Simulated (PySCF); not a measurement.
C₇H₁₁N (charge +1 and doublet state).
Cartesian coordinates in Å at the GFN2-xTB level; atoms count from 1:
```
atom  x, y, z in Å
C1     3.4995    0.4572    0.1447
C2     2.1463    0.1995   -0.2369
C3     1.0063   -0.0643   -0.5328
C4    -0.3486   -0.3940   -0.8835
C5    -0.9967   -1.7333   -0.4460
C6    -2.1217   -0.8880    0.1590
N7    -1.4067    0.2953   -0.2051
C8    -1.4576    1.5942    0.3313
H9     4.1736   -0.1867   -0.4183
H10    3.7444    1.4995   -0.0635
H11    3.6364    0.2768    1.2110
H12   -0.4331   -0.2518   -1.9751
H13   -0.3991   -2.2654    0.2890
H14   -1.2738   -2.4062   -1.2511
H15   -2.2805   -0.9922    1.2379
H16   -3.1002   -0.9698   -0.3267
H17   -0.9058    1.6665    1.2804
H18   -0.9982    2.3004   -0.3625
H19   -2.4940    1.8718    0.5283
```

Identity: `CC#C[C@H]1CC[N+]1C` [radical] (charge +1).

Computed with PySCF, UKS B3LYP, pcH-1 on C H N, non-relativistic, mean-field spin-orbit, GIAO. Isolated species at its GFN2-xTB geometry, gas phase. GFN2-xTB frequencies show an imaginary mode (25i cm⁻¹), so this geometry is no minimum at that level. A GFN2-xTB geometry isn't a minimum of the functional, and hyperfine couplings can be far from their values at a DFT geometry, by a factor of two or more for some ions and for spin on atoms past the first row. The SCF solution wasn't tested for stability.

The largest Mulliken spin populations are on N7 (+0.73), H12 (+0.08) and H17 (+0.08). N7 is the only atom above +0.15. The angles at N7 add up to 356.4°, so it is nearly planar.

List the C–H protons on four-coordinate carbons next to a three-coordinate spin centre, with their couplings and θ (C–H bond against the normal to the plane of the centre's neighbours, projected along the bond that joins the two).

```csv
β H,on,centre,θ (°),cos²θ,a (G)
H15,C6,N7,39,0.60,+47.91
H16,C6,N7,18,0.91,+47.26
H17,C8,N7,1,1.00,+67.57
H18,C8,N7,60,0.24,+18.38
H19,C8,N7,61,0.23,+15.20
H12,C4,N7,11,0.96,+69.27
```

Fitting the Heller–McConnell form a = ρ(B0 + B2 cos²θ), with Mulliken ρ = 0.73, gives B0 = 4.5 G and B2 = 85.1 G, with a largest miss of 12.6 G.

What would the freely rotating methyl group on C8 show?

Three equal couplings, a 1:3:3:1 quartet. The mean of the three values of this geometry estimates the splitting: 33.7 G, or 94.6 MHz (three bonds 120° apart have a mean cos²θ of 1/2 at any torsion).

Couplings in gauss use g_iso = 2.0038.

The PySCF run behind this (19 atoms in its input) took 1.7 min of wall time on one thread of Arm Neoverse V1, with a peak memory of 0.97 GiB. The host was shared, so the time is rough.
